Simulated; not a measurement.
The gradient vanishes at this geometry of C2H7FSi (dimethylfluorosilane, point group Cs), reached from a start meant as its isomer (1-fluoroethyl)silane but with the positions of Si and the fluorine-bearing C exchanged.

```xyz
11

C     -1.3723     0.6084     0.5246
C      1.5654    -0.0242    -0.2781
F     -0.6745    -0.9361    -1.7308
Si    -0.1957    -0.6330    -0.2175
H     -1.1107     0.8122     1.5666
H     -2.3982     0.2341     0.5051
H     -1.3471     1.5553    -0.0200
H     -0.2739    -1.9222     0.5122
H      1.9464     0.1544     0.7312
H      1.6439     0.9110    -0.8377
H      2.2165    -0.7597    -0.7555
```
Charge 0, spin multiplicity 1.

Minimum or saddle, according to B3LYP (VWN5)/def2-TZVP, restricted?

Minimum. Modes (cm⁻¹): 142, 159, 202, 248, 278, 631 (the lowest ones). The intended structure (SMILES C[C@@H](F)[SiH3]) lies 67.3 kcal/mol higher at this level.
